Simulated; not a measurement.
Rf+, 103 electrons, occupied as [Rn] 5f14 6d1 7s2. All-electron calculation, scalar-relativistic Kohn-Sham, LDA (Slater exchange, Perdew-Wang correlation), spin-polarised, spherical densities, point nucleus; open shells are filled with parallel spins first (spin-orbit coupling, left out, can overturn this in heavy ions). Program: a radial shooting solver on a logarithmic mesh with Libxc functionals.

Unscreened Slater integrals over Kohn-Sham orbitals (hartree). They are taken over the spin-up orbitals.

\begin{tabular}{lr}
integral & value \\ \hline
F0(6d,6d) & 0.37392 \\
F2(6d,6d) & 0.19352 \\
F4(6d,6d) & 0.12678 \\
F0(6d,7s) & 0.32771 \\
G2(6d,7s) & 0.13439 \\
F0(6d,5f) & 0.47735 \\
F2(6d,5f) & 0.13142 \\
F4(6d,5f) & 0.064539 \\
G1(6d,5f) & 0.059464 \\
G3(6d,5f) & 0.046542 \\
G5(6d,5f) & 0.035583 \\
F0(6d,6p) & 0.44962 \\
F2(6d,6p) & 0.20183 \\
G1(6d,6p) & 0.21426 \\
G3(6d,6p) & 0.13311 \\
F0(7s,7s) & 0.30142 \\
F0(7s,5f) & 0.38290 \\
G3(7s,5f) & 0.018656 \\
F0(7s,6p) & 0.36705 \\
G1(7s,6p) & 0.042244 \\
F0(5f,5f) & 0.96638 \\
F2(5f,5f) & 0.48072 \\
F4(5f,5f) & 0.31518 \\
F6(5f,5f) & 0.23204 \\
F0(5f,6p) & 0.71673 \\
F2(5f,6p) & 0.29925 \\
G2(5f,6p) & 0.17625 \\
G4(5f,6p) & 0.13261 \\
F0(6p,6p) & 0.61886 \\
F2(6p,6p) & 0.33770 \\
\end{tabular}

Derived for the open shells (J is the average intra-shell exchange parameter used in DFT+U). 6d: Racah B = F2/49 - 5 F4/441 = 0.002512 hartree, C = 35 F4/441 = 0.01006 hartree, C/B = 4.01, F4/F2 = 0.655, J = (F2 + F4)/14 = 0.02288 hartree.

Timing: the calculation behind this took 0.44 s of wall time on one thread (processor not recorded).
